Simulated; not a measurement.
Consider the redistribution: `BC1=CB1` + `CC[CH2][ZnH]` → `BC[CH2][ZnH]` + `CC1=CB1`.

Gas-phase electronic energies from the program, PBE0-D4/def2-TZVP geometries. CBS: MP2 limit from def2 TZ/QZ plus the TZ coupled-cluster correction, frozen cores. Functionals use def2-TZVPP. B3LYP here is the variant with VWN-RPA as its local correlation; programs differ in this. Scalar relativity is left out up to krypton. One conformer a species, not always the lowest.

```tsv
level	ΔE (kJ/mol)	difference from CCSD(T)/CBS
PBE-D4	46.9	9.5
r2SCAN-D4	44.7	7.3
PBE0-D4	38.3	0.9
B3LYP-D4	33.5	-3.9
ωB97X-V	29.1	-8.3
ωB97M-V	34.8	-2.6
B2PLYP	34.0	-3.4
PBE	46.0	8.6
r2SCAN	44.5	7.1
PBE0	37.5	0.1
B3LYP	32.0	-5.4
HF/def2-TZVPP	2.6	-34.8
MP2/def2-TZVPP	40.1	2.7
SCS-MP2/def2-TZVPP	33.3	-4.1
CCSD/def2-TZVPP	30.6	-6.8
CCSD(T)/def2-TZVPP	37.1	-0.3
HF/def2-QZVPP	2.9	-34.5
MP2/def2-QZVPP	40.4	3.0
SCS-MP2/def2-QZVPP	33.3	-4.1
HF/CBS(def2)	2.9	-34.5
MP2/CBS(def2)	40.4	3.0
CCSD/CBS(def2)	30.9	-6.5
CCSD(T)/CBS	37.4	0
```

Largest T1 diagnostic among the species: 0.014.

In def2-TZVPP, CCSD(T) changes the Hartree–Fock value by +34.5 kJ/mol (the triples alone add +6.5 kJ/mol) and MP2 by +37.5 kJ/mol. From PBE to PBE0 (25 % exact exchange), in def2-TZVPP and without D4, ΔE moves by −8.4 kJ/mol.

Wall times of runs on species here (8 to 12 atoms): PBE-D4/def2-TZVPP single point (4 runs), 1.7 to 3.1 s each on 2 to 4 threads; PBE0-D4/def2-TZVP vibrational analysis (2 runs), 62 to 97 s each on 2 threads. They ran on AMD EPYC 7B13 or Arm Neoverse V1. The hosts were shared, so the times are rough. The program was a development build.
